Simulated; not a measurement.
Reactions of CH$_{7}$AlOSi (`C[SiH2][AlH][OH]`).

Gas-phase electronic energies from the program, PBE0-D4/def2-TZVP geometries. CCSD(T)/CBS adds triple-zeta CCSD(T) − MP2 to the extrapolated MP2 energy (def2 sets, frozen cores). This one scheme is used for every species, atoms too. DFT in def2-TZVPP. B3LYP here is the variant with VWN-RPA as its local correlation; programs differ in this. Open shells (•) are unrestricted, without spin–orbit coupling. Spin–orbit coupling would lower the free atoms: a little for Al, C, O, Si. For Ga, Ge outer-core shells are correlated without core-valence functions, so the limit isn't a true one: a few kJ/mol of doubt a bond, and 10 to 20 or more in all where bonds break to atoms. Scalar relativity is left out up to krypton. Each species was taken in one conformer, which may not be the lowest. Close contacts that the SMILES don't draw, and that count in the energies: F···Al 2.04 Å in `[OH][AlH][S]BF`.

| reaction | CCSD(T)/CBS(def2) (eV) |
| --- | --- |
| `C[SiH2][AlH][OH]` + `FBS` → `[OH][AlH][S]BF` + `C[SiH3]` | -1.36 |
| `C[SiH2][AlH][OH]` → `[OH][AlH2]` + `C[SiH]` | 2.44 |
| `C[SiH2][AlH][OH]` + `OCO` → `C[SiH2]OCO` + `[OH][AlH2]` | -0.93 |
| `C[SiH2][AlH][OH]` + NH₃ → `[NH2][AlH][OH]` + `C[SiH3]` | ? |
| `C[SiH2][AlH][OH]` + `CBN` → `CBN[SiH2]C` + `[OH][AlH2]` | ? |
| `C[SiH2][AlH][OH]` + CH₃OH → `C[SiH2][AlH][CH2]O` + H₂O | 1.64 |
| `C[SiH2][AlH][OH]` + `[SH][GaH2]` → `C[SiH2][S][GaH2]` + `[OH][AlH2]` | ? |
| `C[SiH2][AlH][OH]` + `C[NH][GeH3]` → `C[N](C)[GeH3]` + `[OH][AlH][SiH3]` | 0.64 |
| `C[SiH2][AlH][OH]` → Al• + C• + 7 H• + O• + Si• | 38.31 |
| `C[SiH2][AlH][OH]` + `N=C(O)Cl` → `C/N=C(/O)Cl` + `[OH][AlH][SiH3]` | 0.61 |

Fill in the missing values. (Estimate.)

The calculation gave: `C[SiH2][AlH][OH]` + NH₃ → `[NH2][AlH][OH]` + `C[SiH3]`: -0.98 eV; `C[SiH2][AlH][OH]` + `CBN` → `CBN[SiH2]C` + `[OH][AlH2]`: -0.45 eV; `C[SiH2][AlH][OH]` + `[SH][GaH2]` → `C[SiH2][S][GaH2]` + `[OH][AlH2]`: -0.69 eV.

Largest T1 diagnostic: 0.018, for Al•.

Wall-clock times of runs on species here (3 to 15 atoms): PBE0-D4/def2-TZVPP single point (22 runs), 0.2 to 6.5 s each on 2 to 4 threads; PBE0-D4/def2-TZVP vibrational analysis (19 runs), 0.8 s to 3.6 min each on 2 to 4 threads, plus one NVIDIA H100 GPU for one of the runs. They ran on various AMD EPYC, Arm Neoverse and Intel Xeon processors (where recorded). Some hosts and some GPUs were shared, and the program was a development build.
